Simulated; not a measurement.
Reactions of `N#[C][GaH][OH]`.

Program: an electronic-structure code. Geometries: PBE0-D4/def2-TZVP. ΔE: electronic, gas phase. CCSD(T)/CBS adds triple-zeta CCSD(T) − MP2 to the extrapolated MP2 energy (def2 sets, frozen cores). This one scheme is used for every species, atoms too. Functionals use def2-TZVPP. Open shells (•) are unrestricted, without spin–orbit coupling. Spin–orbit coupling would lower the free atoms: a little for C, O; clearly for Ga. Elements past krypton have def2 core potentials. Bonds to Ga, In, Se are less sure, by a few kJ/mol each and by 10 to 20 or more in all where they break to atoms, as the def2 sets lack core-valence functions. Scalar relativity is left out up to krypton. Each species was taken in one conformer, which may not be the lowest.

```tsv
reaction	CCSD(T)/CBS(def2) (kJ/mol)
`N#[C][GaH][OH]` + `C=N` → `N=[CH][GaH][OH]` + `C#N`	65
`N#[C][GaH][OH]` + `O[SiH3]` → `O[SiH2][GaH][OH]` + `C#N`	32
`N#[C][GaH][OH]` + H–F → `N#[C][GaH][F]` + H₂O	-19
`N#[C][GaH][OH]` + `C[SeH]` → `N#CC[SeH]` + `[OH][GaH2]`	?
`N#[C][GaH][OH]` + HCl → `[OH][GaH][Cl]` + `C#N`	-81
`N#[C][GaH][OH]` + H–F → `[OH][GaH][F]` + `C#N`	-40
`N#[C][GaH][OH]` → C• + Ga• + 2 H• + N• + O•	2280
`N#[C][GaH][OH]` + HCl → `N#[C][GaH][Cl]` + H₂O	?
`N#[C][GaH][OH]` + `[NH2][InH2]` → `[OH][GaH][NH][InH2]` + `C#N`	-16
`N#[C][GaH][OH]` + H₂ → `N#[C][GaH2]` + H₂O	?
```

Fill in the missing values. (An estimate is asked.)

The program gave: `N#[C][GaH][OH]` + `C[SeH]` → `N#CC[SeH]` + `[OH][GaH2]`: +72.5 kJ/mol; `N#[C][GaH][OH]` + HCl → `N#[C][GaH][Cl]` + H₂O: -55.2 kJ/mol; `N#[C][GaH][OH]` + H₂ → `N#[C][GaH2]` + H₂O: +44.2 kJ/mol.

Largest T1 diagnostic: 0.016, for `[NH2][InH2]`.

Wall times of runs on species here (2 to 9 atoms): PBE0-D4/def2-TZVPP single point (20 runs), 0.05 to 4.2 s each on 2 to 4 threads; PBE0-D4/def2-TZVP vibrational analysis (20 runs), 0.15 s to 3 min each on 2 to 4 threads, plus one NVIDIA H100 GPU for one of the runs. They ran on various AMD EPYC and Arm Neoverse processors (where recorded). Some hosts and some GPUs were shared, so the times are rough. The program was a development build.
